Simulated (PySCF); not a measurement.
Several orderings of computed values.

All species are isolated and taken at one optimised geometry, non-relativistic unless stated; the electronic structure was computed with PySCF and density fitting.

The conformers computed, where there is a choice (atom-mapped SMILES and torsion angles):
- `[CH3:1][SiH2:2][PH:3][SiH2:4][C:5]#[C:6][CH:7]([Cl:8])[Cl:9]`: C1–Si2–P3–Si4 33°, Si2–P3–Si4–C5 50°
- `[CH3:1][O:2]/[C:3](=[CH:4]/[Cl:5])[CH2:6][F:7]`: C1–O2–C3–C4 -164°, O2–C3–C6–F7 -68°
- `[O:1]=[C:2]([CH2:3][SiH2:4][OH:5])[C:6]([F:7])([F:8])[F:9]`: O1–C2–C3–Si4 81°, C2–C3–Si4–O5 78°, O1–C2–C6–F7 14°, H–O5–Si4–C3 -57°
- `[CH3:1][O:2][CH2:3][C:4]1=[CH:5][SiH2:6][S:7]1`: C1–O2–C3–C4 -75°, O2–C3–C4–C5 -17°

Task: Rank by smallest rotational constant, highest first (GFN2-xTB).
A. `O=C=C(F)F`
B. `COCC1=C[SiH2]S1`
C. `O=C(C[SiH2]O)C(F)(F)F`
D. `CO/C(=C/Cl)CF`
E. `F[Si@H]1C=CSC1`
F. `C[SiH2]P[SiH2]C#CC(Cl)Cl`
G. `F[C@@H]1[SiH2]C=CS1`

Result: A (2.859 GHz), G (1.566 GHz), E (1.422 GHz), D (0.996 GHz), B (0.914 GHz), C (0.819 GHz), F (0.287 GHz).

Task: Rank by HOMO energy, highest first (PBE0/def2-SVPD at GFN2-xTB geometries).
A. `F[Si@H]1C=CSC1`
B. `F[C@@H]1[SiH2]C=CS1`
C. `O=C=C(F)F`
D. `S1[SiH2]C=C1COC`

Result: D (-6.34 eV), A (-6.54 eV), B (-6.67 eV), C (-7.26 eV).

Task: By how much do the two ends of that ranking differ?

Result: By 0.92 eV, between `COCC1=C[SiH2]S1` and `O=C=C(F)F`.

Task: Rank by static isotropic polarisability, highest first (PBE0/def2-SVPD at GFN2-xTB geometries).
A. `F[Si@H]1C=CSC1`
B. `C=C1[SiH2][C@H](F)S1`
C. `F[C@@H]1[SiH2]C=CS1`
D. `O=C=C(F)F`
E. `COCC1=C[SiH2]S1`

Result: E (96.9 au), B (82.6 au), C (79.5 au), A (76.4 au), D (28.8 au).

Task: Rank by dipole moment, highest first (PBE0/def2-SVPD at GFN2-xTB geometries).
A. `COCC1=C[SiH2]S1`
B. `F[Si@@H]1CC=CS1`
C. `C=C1[SiH2][C@H](F)S1`
D. `F[Si@H]1C=CSC1`
E. `O=C=C(F)F`
F. `F[C@@H]1[SiH2]C=CS1`

Result: B (2.50 D), C (2.34 D), F (2.10 D), A (1.59 D), D (1.26 D), E (0.16 D).

Task: Give the two extremes of that set in atomic units.

Result: `O=C=C(F)F`: 0.06 au; `F[Si@@H]1CC=CS1`: 0.98 au.

Task: Rank by HOMO–LUMO gap, highest first (PBE0/def2-SVPD at GFN2-xTB geometries).
A. `F[Si@H]1C=CSC1`
B. `F[C@@H]1[SiH2]C=CS1`
C. `O=C=C(F)F`
D. `C1=CC[Si@H](S1)F`

Result: D (6.39 eV), B (5.87 eV), A (5.67 eV), C (4.35 eV).

Task: Rank by lowest singlet excitation, highest first (TDDFT PBE0/def2-SVPD at GFN2-xTB geometries).
A. `F[Si@@H]1CC=CS1`
B. `C=C1[SiH2][C@H](F)S1`
C. `F[Si@H]1C=CSC1`
D. `C(F)(F)=C=O`
E. `C1[SiH2][C@H](SC=1)F`

Result: A (5.25 eV), E (4.89 eV), C (4.74 eV), B (4.34 eV), D (2.12 eV).

Run times: 9 timed runs behind this (inputs of 5 to 18 atoms) needed 3.5 to 71 s of wall time each (median 45 s), on one thread of various Arm Neoverse processors. The hosts were shared with other jobs.
